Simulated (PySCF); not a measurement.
C2H4Cl2Si2. Atoms are numbered in the order given.

```xyz
10

Si     3.7092    -0.0258     0.5694
C      1.8720    -0.1183     0.4608
C      0.6515    -0.1762     0.3828
Si    -1.1626    -0.2721     0.2830
Cl    -1.9368     1.6415     0.2778
Cl    -1.6889    -1.2323    -1.4669
H      4.2239     0.7510    -0.5903
H      4.2654    -1.4056     0.5444
H      4.0854     0.6492     1.8409
H     -1.7310    -1.0146     1.4253
```
Charge 0, spin multiplicity 1.

Coordinates come from a B3LYP-D3(BJ)/def2-SVP optimisation. The structure was generated by enumeration, and PubChem lists no compound with its InChIKey, so it may never have been made.

All values below come from ωB97X/def2-TZVP in PySCF.

Atomic charges (e):

```tsv
atom	meta-Löwdin	Mulliken	IAO
Si1	0.54	0.32	0.69
C2	-0.23	-0.20	-0.28
C3	-0.30	-0.27	-0.36
Si4	0.90	0.61	1.04
Cl5	-0.28	-0.20	-0.31
Cl6	-0.28	-0.20	-0.31
H7	-0.08	-0.02	-0.12
H8	-0.08	-0.02	-0.12
H9	-0.08	-0.02	-0.12
H10	-0.09	0.00	-0.13
```

Computed Mayer and Wiberg (Löwdin basis) orders of the bonds:
| bond | Mayer | Wiberg |
|---|---|---|
| Si1–C2 | 0.88 | 1.18 |
| C2–C3 | 2.59 | 2.84 |
| C3–Si4 | 0.94 | 1.18 |
| Si4–Cl5 | 1.19 | 1.82 |
| Si4–Cl6 | 1.19 | 1.82 |
| Si1–H7 | 0.96 | 0.95 |
| Si1–H8 | 0.96 | 0.95 |
| Si1–H9 | 0.96 | 0.95 |
| Si4–H10 | 0.95 | 0.92 |
